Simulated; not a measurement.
Results of a calculation; reference values are marked as such.
Question: Coulomb parameter of the 4f shell of neutral samarium in the model configuration [Xe] 4f4 5d2 6s2, as a second difference U = [E(n + 0.5) + E(n - 0.5) - 2 E(n)] / (0.5)^2 with all orbitals relaxed. "Bare": the charge of the atom changes with n. "Screened": the 5d shell takes up the change at fixed total charge, which measures U(4f,4f) + U(5d,5d) - 2 U(4f,5d). Level of theory: scalar-relativistic Kohn-Sham, PBE, spin-unpolarised, spherical densities, finite nucleus; Fermi nuclear charge, rms radius 5.0819 fm (a radial shooting solver on a logarithmic mesh with Libxc functionals). Estimate both.

Answer: U(bare) = 14.481 eV, U(screened by 5d) = 5.710 eV, against the Slater integral F0(4f,4f) = 29.190 eV with frozen orbitals. The step up makes a negative ion, whose loosely bound charge lowers the bare value.

Timing: 5 timed runs behind this took 0.14 to 0.25 s of wall time each (median 0.15 s), on one thread (processor not recorded).
